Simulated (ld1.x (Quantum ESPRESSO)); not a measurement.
Building the PAW potential for tungsten (W) (PBE, scalar-relativistic).

ld1.x (Quantum ESPRESSO) 7.5 input, shortened:

```
&input
   title='W', zed=74., rel=1, dft='PBE', iswitch=3,
   config='[Xe] 4f14 5d4 6s0 6p0'
 /
 &inputp
   pseudotype=3, lpaw=.true., tm=.true., lloc=-1, rcloc=1.90,
   nlcc=.true., new_core_ps=.true., rcore=0.90,
   which_augfun='GAUSS', rmatch_augfun=1.60
 /
6
5S  1  0   2.00   0.00  1.45  1.65  0.0
6S  2  0   0.00   0.00  1.45  1.65  0.0
5P  2  1   6.00   0.00  1.60  1.80  0.0
6P  3  1   0.00   0.00  1.60  1.80  0.0
5D  3  2   4.00   0.00  1.95  2.40  0.0
5D  3  2   0.00  -0.95  1.95  2.40  0.0
 &test
   configts(1)='5s2 5p6 5d4 6s0 6p0'
 /
```

All-electron outer shells of the reference configuration (PBE, scalar-relativistic, ld1.x):

| shell | level (eV) | outermost node (bohr) | outermost maximum (bohr) |
| --- | --- | --- | --- |
| 5s | -95.15 | 0.53 | 0.96 |
| 5p | -59.30 | 0.57 | 1.09 |
| 4f | -49.29 | – | 0.43 |
| 5d | -19.88 | 0.63 | 1.47 |
| 6s | -19.28 | 1.27 | 2.48 |
| 6p | -12.99 | 1.51 | 3.11 |

Is the overlap operator S = 1 + Σ q|β⟩⟨β| positive definite (Bessel basis up to 400 Ry)?

No: its lowest eigenvalue is -28.907, in the p channel, so the generalised eigenproblem breaks down once the basis is large enough.

Its largest configuration-test error is +4.7 meV (5s2 5p6 5d4 6s2 6p0). Test run stopped at test 3 of 7 (negative rho).

The ghost test of this file was not conclusive. Its overlap operator is not positive definite in a basis up to 400 Ry (lowest eigenvalue s -0.12, p -28.91), so the file is unfit for use: the generalised eigenproblem breaks down once the basis is large enough, and its test numbers describe a broken file.

Timing: the calculation behind this took 1.7 s (wall time) on one thread (processor not recorded).
